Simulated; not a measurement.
# Nudged elastic band run: H₇N₃Si

input.yaml

```yaml
crystal:
  periodic: [false, false, false]
  atoms:
    - { symbol: Si, position_ang: [0.044685, -0.020657, 0.234778] }
    - { symbol: H, position_ang: [-0.21387, -0.255824, 1.686665] }
    - { symbol: "N", position_ang: [1.764053, 0.186217, 0.169272] }
    - { symbol: H, position_ang: [2.347384, -0.34557, 0.80338] }
    - { symbol: H, position_ang: [2.22627, 0.325238, -0.721595] }
    - { symbol: "N", position_ang: [-0.56374, 1.376541, -0.572978] }
    - { symbol: H, position_ang: [-1.554724, 1.44959, -0.763289] }
    - { symbol: H, position_ang: [-0.149754, 2.28002, -0.384536] }
    - { symbol: "N", position_ang: [-0.790735, -1.329995, -0.534001] }
    - { symbol: H, position_ang: [-0.818806, -2.232565, -0.076009] }
    - { symbol: H, position_ang: [-0.756062, -1.432995, -1.541386] }
basis:
  gaussian: { orbitals: "6-31G*" }
hamiltonian:
  xc: b3lyp
  dispersion: d4
neb:
  order_check: false
  images: 7
  f_tol: 0.05
  max_iterations: 60
  spring: 50.0
  final_atoms:
    - { symbol: Si, position_ang: [-1.19877899, 0.06973475, 0.48220697] }
    - { symbol: H, position_ang: [2.05407014, -0.01074617, 1.61041317] }
    - { symbol: "N", position_ang: [2.22526283, -0.05030971, 0.60622716] }
    - { symbol: H, position_ang: [1.6927515, -0.85037488, 0.26618453] }
    - { symbol: H, position_ang: [1.75477334, 0.76421141, 0.21288112] }
    - { symbol: "N", position_ang: [-0.82182276, 1.34743806, -0.63260214] }
    - { symbol: H, position_ang: [-0.57603698, 1.2615765, -1.6142396] }
    - { symbol: H, position_ang: [-0.93087859, 2.31575207, -0.35833497] }
    - { symbol: "N", position_ang: [-0.91358499, -1.30371447, -0.54252047] }
    - { symbol: H, position_ang: [-1.08771859, -2.24136302, -0.20317999] }
    - { symbol: H, position_ang: [-0.66333589, -1.30220455, -1.5267348] }
  initial_path:
    images:
      - { positions_ang: [[0.044685, -0.020657, 0.234778], [-0.21387, -0.255824, 1.686665], [1.764053, 0.186217, 0.169272], [2.347384, -0.34557, 0.80338], [2.22627, 0.325238, -0.721595], [-0.56374, 1.376541, -0.572978], [-1.554724, 1.44959, -0.763289], [-0.149754, 2.28002, -0.384536], [-0.790735, -1.329995, -0.534001], [-0.818806, -2.232565, -0.076009], [-0.756062, -1.432995, -1.541386]] }
      - { positions_ang: [[0.03330812, -0.01624886, 0.1758894], [0.04240048, -0.19605796, 1.62673411], [1.81027209, 0.14051054, 0.25880699], [2.37416848, -0.48634661, 0.68683], [2.28090002, 0.47568444, -0.44866405], [-0.63905602, 1.40344768, -0.57764371], [-1.63683539, 1.44366423, -0.79261863], [-0.19994256, 2.3123318, -0.45015047], [-0.80417127, -1.3689203, -0.55833319], [-0.95881098, -2.20308609, -0.04851959], [-0.76753196, -1.50497886, -1.57202985]] }
      - { positions_ang: [[0.02193123, -0.01184072, 0.11700079], [0.29867096, -0.13629191, 1.56680322], [1.85649117, 0.09480408, 0.34834198], [2.40095295, -0.62712323, 0.57028], [2.33553003, 0.62613087, -0.1757331], [-0.71437204, 1.43035436, -0.58230942], [-1.71894678, 1.43773845, -0.82194826], [-0.25013112, 2.3446436, -0.51576493], [-0.81760754, -1.40784559, -0.58266539], [-1.09881595, -2.17360719, -0.02103019], [-0.77900192, -1.57696272, -1.6026737]] }
      - { positions_ang: [[0.01055435, -0.00743259, 0.05811219], [0.55494144, -0.07652587, 1.50687233], [1.90271026, 0.04909762, 0.43787697], [2.42773743, -0.76789984, 0.45373], [2.39016005, 0.77657731, 0.09719786], [-0.78968807, 1.45726104, -0.58697513], [-1.80105816, 1.43181268, -0.85127789], [-0.30031968, 2.3769554, -0.5813794], [-0.83104381, -1.44677089, -0.60699758], [-1.23882093, -2.14412828, 0.00645922], [-0.79047187, -1.64894658, -1.63331756]] }
      - { positions_ang: [[-0.00082253, -0.00302445, -0.00077642], [0.81121192, -0.01675982, 1.44694144], [1.94892935, 0.00339116, 0.52741196], [2.45452191, -0.90867646, 0.33718], [2.44479006, 0.92702374, 0.37012881], [-0.86500409, 1.48416772, -0.59164084], [-1.88316955, 1.42588691, -0.88060753], [-0.35050824, 2.4092672, -0.64699386], [-0.84448007, -1.48569618, -0.63132978], [-1.37882591, -2.11464938, 0.03394862], [-0.80194183, -1.72093045, -1.66396141]] }
      - { positions_ang: [[-0.30031165, 0.01516535, 0.11996943], [1.12192647, -0.01525641, 1.48780937], [2.01801272, -0.01003406, 0.54711576], [2.2640793, -0.89410106, 0.31943113], [2.27228588, 0.88632066, 0.33081689], [-0.85420876, 1.4499853, -0.60188116], [-1.55638641, 1.3848093, -1.06401554], [-0.49560083, 2.38588842, -0.57482914], [-0.8617563, -1.44020075, -0.60912745], [-1.30604908, -2.14632779, -0.02533353], [-0.76729035, -1.61624897, -1.62965476]] }
      - { positions_ang: [[-0.59980076, 0.03335515, 0.24071528], [1.43264103, -0.013753, 1.52867731], [2.08709609, -0.02345927, 0.56681956], [2.0736367, -0.87952567, 0.30168227], [2.0997817, 0.84561758, 0.29150497], [-0.84341343, 1.41580289, -0.61212149], [-1.22960327, 1.3437317, -1.24742356], [-0.64069342, 2.36250964, -0.50266442], [-0.87903253, -1.39470533, -0.58692512], [-1.23327225, -2.1780062, -0.08461568], [-0.73263886, -1.5115675, -1.5953481]] }
      - { positions_ang: [[-0.89928988, 0.05154495, 0.36146112], [1.74335558, -0.01224958, 1.56954524], [2.15617946, -0.03688449, 0.58652336], [1.8831941, -0.86495027, 0.2839334], [1.92727752, 0.80491449, 0.25219304], [-0.8326181, 1.38162048, -0.62236181], [-0.90282012, 1.3026541, -1.43083158], [-0.785786, 2.33913085, -0.4304997], [-0.89630876, -1.3492099, -0.5647228], [-1.16049542, -2.20968461, -0.14389783], [-0.69798738, -1.40688603, -1.56104145]] }
      - { positions_ang: [[-1.19877899, 0.06973475, 0.48220697], [2.05407014, -0.01074617, 1.61041317], [2.22526283, -0.05030971, 0.60622716], [1.6927515, -0.85037488, 0.26618453], [1.75477334, 0.76421141, 0.21288112], [-0.82182276, 1.34743806, -0.63260214], [-0.57603698, 1.2615765, -1.6142396], [-0.93087859, 2.31575207, -0.35833497], [-0.91358499, -1.30371447, -0.54252047], [-1.08771859, -2.24136302, -0.20317999], [-0.66333589, -1.30220455, -1.5267348]] }
```

Command:

```bash
$ dft run input.yaml --threads 1 --pin off --max-ram 2048MiB --backend cpu --events-out ev --progress --plain --runs-dir out
```

Output, in part (warnings, iteration lines, the closing report on the highest movable image, with atoms numbered from 0):

```
NEB end point (image 0): max|allowed force component| = 1.530e-2 eV/Å (the criterion of neb.relax_end_points is 1.000e-2)
NEB end point (image 8): max|allowed force component| = 1.270e-2 eV/Å (the criterion of neb.relax_end_points is 1.000e-2)
NEB iter   1: max|band force component| = 2.634e1 eV/Å  barrier→ = 7.3549 eV  barrier← = 5.7644 eV  Δτ_max = 0.1981 Å  (228 SCF iters)
NEB iter   2: max|band force component| = 5.034e0 eV/Å  barrier→ = 3.9263 eV  barrier← = 2.3357 eV  Δτ_max = 0.2000 Å  (202 SCF iters)
NEB iter   3: max|band force component| = 2.784e0 eV/Å  barrier→ = 3.4962 eV  barrier← = 1.9056 eV  Δτ_max = 0.1960 Å  (194 SCF iters)
NEB iter   4: max|band force component| = 2.523e0 eV/Å  barrier→ = 3.3245 eV  barrier← = 1.7339 eV  Δτ_max = 0.1850 Å  (192 SCF iters)
NEB iter   5: max|band force component| = 1.569e0 eV/Å  barrier→ = 3.2779 eV  barrier← = 1.6873 eV  Δτ_max = 0.1973 Å  (184 SCF iters)
NEB iter   6: max|band force component| = 1.312e0 eV/Å  barrier→ = 3.2089 eV  barrier← = 1.6184 eV  Δτ_max = 0.1252 Å  (190 SCF iters)
NEB iter   7: max|band force component| = 5.156e-1 eV/Å  barrier→ = 3.2913 eV  barrier← = 1.7008 eV  Δτ_max = 0.0530 Å  (182 SCF iters)
NEB iter   8: max|band force component| = 9.535e-1 eV/Å  barrier→ = 3.2802 eV  barrier← = 1.6897 eV  CI = image 4  Δτ_max = 0.0978 Å  (174 SCF iters)
NEB iter   9: max|band force component| = 2.525e-1 eV/Å  barrier→ = 3.3164 eV  barrier← = 1.7259 eV  CI = image 4  Δτ_max = 0.0391 Å  (182 SCF iters)
NEB iter  10: max|band force component| = 9.412e-2 eV/Å  barrier→ = 3.3167 eV  barrier← = 1.7262 eV  CI = image 4  Δτ_max = 0.0284 Å  (174 SCF iters)
NEB iter  11: max|band force component| = 8.321e-2 eV/Å  barrier→ = 3.3162 eV  barrier← = 1.7256 eV  CI = image 4  Δτ_max = 0.0488 Å  (176 SCF iters)
NEB iter  12: max|band force component| = 5.960e-2 eV/Å  barrier→ = 3.3150 eV  barrier← = 1.7245 eV  CI = image 4  Δτ_max = 0.0442 Å  (175 SCF iters)
NEB iter  13: max|band force component| = 4.810e-2 eV/Å  barrier→ = 3.3142 eV  barrier← = 1.7237 eV  CI = image 4  Δτ_max = 0.0473 Å  (175 SCF iters)
NEB iter  14: max|band force component| = 3.378e-1 eV/Å  barrier→ = 3.3132 eV  barrier← = 1.7227 eV  CI = image 4  Δτ_max = 0.1099 Å  (26 SCF iters)
NEB iter  15: max|band force component| = 8.647e-2 eV/Å  barrier→ = 3.3121 eV  barrier← = 1.7216 eV  CI = image 4  Δτ_max = 0.0601 Å  (173 SCF iters)
NEB iter  16: max|band force component| = 6.943e-2 eV/Å  barrier→ = 3.3110 eV  barrier← = 1.7204 eV  CI = image 4  Δτ_max = 0.0555 Å  (171 SCF iters)
NEB iter  17: max|band force component| = 4.888e-2 eV/Å  barrier→ = 3.3098 eV  barrier← = 1.7193 eV  CI = image 4  Δτ_max = 0.0383 Å  (173 SCF iters)
NEB iter  18: max|band force component| = 2.921e-1 eV/Å  barrier→ = 3.3089 eV  barrier← = 1.7184 eV  CI = image 4  Δτ_max = 0.0755 Å  (25 SCF iters)
NEB iter  19: max|band force component| = 6.220e-2 eV/Å  barrier→ = 3.3081 eV  barrier← = 1.7176 eV  CI = image 4  Δτ_max = 0.0650 Å  (175 SCF iters)
NEB iter  20: max|band force component| = 5.234e-2 eV/Å  barrier→ = 3.3075 eV  barrier← = 1.7170 eV  CI = image 4  Δτ_max = 0.1257 Å  (173 SCF iters)
NEB iter  21: max|band force component| = 8.761e-2 eV/Å  barrier→ = 3.3072 eV  barrier← = 1.7167 eV  CI = image 4  Δτ_max = 0.0630 Å  (173 SCF iters)
NEB iter  22: max|band force component| = 5.019e-2 eV/Å  barrier→ = 3.3070 eV  barrier← = 1.7165 eV  CI = image 4  Δτ_max = 0.0630 Å  (162 SCF iters)
NEB iter  23: max|band force component| = 7.272e-2 eV/Å  barrier→ = 3.3068 eV  barrier← = 1.7163 eV  CI = image 4  Δτ_max = 0.0315 Å  (166 SCF iters)
NEB iter  24: max|band force component| = 5.144e-2 eV/Å  barrier→ = 3.3067 eV  barrier← = 1.7162 eV  CI = image 4  Δτ_max = 0.0316 Å  (162 SCF iters)
NEB iter  25: max|band force component| = 4.928e-2 eV/Å  barrier→ = 3.3066 eV  barrier← = 1.7161 eV  CI = image 4  Δτ_max = 0.0102 Å  (166 SCF iters)
NEB iter  26: max|band force component| = 4.928e-2 eV/Å  barrier→ = 3.3064 eV  barrier← = 1.7159 eV  CI = image 4  Δτ_max = 0.0000 Å  (207 SCF iters)
Total energy: -12460.87269091 eV, -457.9286251080 hartree
Atom 0 at    -0.286102    -0.009122     0.352549 Å, force    -0.002588     0.013584     0.000635 eV/Å
Atom 1 at     0.862212    -0.066452     1.555686 Å, force     0.000764    -0.002481    -0.000565 eV/Å
Atom 2 at     1.640753     0.074576     0.400648 Å, force     0.000849    -0.011819    -0.002700 eV/Å
Atom 3 at     2.165944    -0.741678     0.084937 Å, force     0.004462     0.002330    -0.003915 eV/Å
Atom 4 at     2.182618     0.934419     0.300331 Å, force    -0.004126     0.001215     0.005741 eV/Å
Atom 5 at    -0.632375     1.291216    -0.789115 Å, force    -0.000556    -0.001708    -0.001392 eV/Å
Atom 6 at    -1.619897     1.505522    -0.907629 Å, force    -0.000414    -0.001199    -0.001339 eV/Å
Atom 7 at    -0.139967     2.166144    -0.630603 Å, force    -0.000902    -0.000119    -0.000108 eV/Å
Atom 8 at    -0.692880    -1.455757    -0.504127 Å, force     0.001720     0.001310     0.004156 eV/Å
Atom 9 at    -1.146749    -2.235247    -0.049214 Å, force     0.000561    -0.000515    -0.001016 eV/Å
Atom 10 at    -0.798855    -1.463620    -1.513162 Å, force     0.000230    -0.000598     0.000502 eV/Å
Dipole moment:     0.145402     0.078382    -0.197024 e Å
```

The forces met the threshold. The band force fell under the threshold earlier too, but the program's further tests of the path sent the band on. The profile has 2 maxima (images 4, 6) with wells between them (image 5): this band takes more than one step, which may be the mechanism or a detour left from its start path. Neighbouring images differ by up to 2.7 eV, so the band resolves the path poorly. The order of the stationary point at the top wasn't checked. The orbitals stay closed-shell, which can raise the energy where a bond breaks towards radicals; this wasn't checked here.

Final band (atoms are numbered from 1 in the order of the input):

```tsv
image	path coordinate (Å)	energy (eV)	Si1–H2 (Å)	Si1–N3 (Å)	H2–N3 (Å)
0	0.00	0.00	1.49	1.73	2.53
1	0.93	0.11	1.49	1.74	2.62
2	1.86	0.12	1.50	1.74	2.73
3	2.78	0.58	1.49	1.74	2.35
4	3.71	3.31	1.66	1.93	1.40
5	4.50	1.88	2.38	2.16	1.02
6	5.29	1.95	2.55	2.92	1.02
7	6.08	1.65	2.88	3.21	1.02
8	6.87	1.59	3.44	3.43	1.02
```

Run time: 4.4 min on 1 thread of AMD EPYC 9R45 (Zen 5), with other jobs on the host, peak memory 0.17 GiB.
